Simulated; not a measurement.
The moscovium anion Mc- inside a hard spherical wall (all orbitals vanish at R), configuration held at [Rn] 5f14 6d10 7s2 7p4 and not refilled when levels cross. All-electron calculation, scalar-relativistic Kohn-Sham, PBE, spin-polarised, spherical densities, point nucleus; open shells are filled with parallel spins first (spin-orbit coupling, left out, can overturn this in heavy ions). Program: a radial shooting solver on a logarithmic mesh with Libxc functionals. Eigenvalues in eV for spin up, with the zero of energy where the potential of the charges vanishes at infinity; a dash marks a level that is unbound or too diffuse for the functional's potential to be trusted. A positive occupied level is held by the wall or, in an anion where self-interaction has pushed it up, behind a barrier. The pressure on the wall is -dE/dV.

R (bohr)  E (hartree)  kinetic (hartree)    e(6p)    e(6d)    e(7s)   e(7p)  e(7d, empty)  e(6f, empty)  pressure (GPa)
20        -50657.7800          70741.305  -79.898  -15.907  -13.420   0.473         2.621         3.143        0.000294
15        -50657.7794          70741.306  -79.793  -15.802  -13.312   0.563         3.545         4.547         0.00295
12        -50657.7774          70741.315  -79.599  -15.608  -13.122   0.717         4.545         6.184          0.0233
8         -50657.7474          70741.444  -78.327  -14.351  -11.943   1.723         7.745        11.047           0.862
7         -50657.7107          70741.595  -77.385  -13.431  -11.110   2.527         9.675        13.446            2.59
5         -50657.3837          70742.877  -73.044   -9.300   -7.482   7.061        19.267        22.345            36.8
4         -50656.5853          70746.224  -67.300   -4.056   -2.597  14.599        33.492        32.058             216
3.5       -50655.4624          70751.025  -61.627    1.078    2.722  23.103        48.180        40.716             628
2.5       -50645.5395          70791.361  -33.599   28.956   38.226  78.404        129.44        83.551            8880
1.5       -50529.5694          71194.967   109.42   209.66   338.69  474.90        599.48        328.34          386000

Cost: 10 timed runs behind this took 0.41 to 0.46 s of wall time each (median 0.45 s), on one thread (processor not recorded).
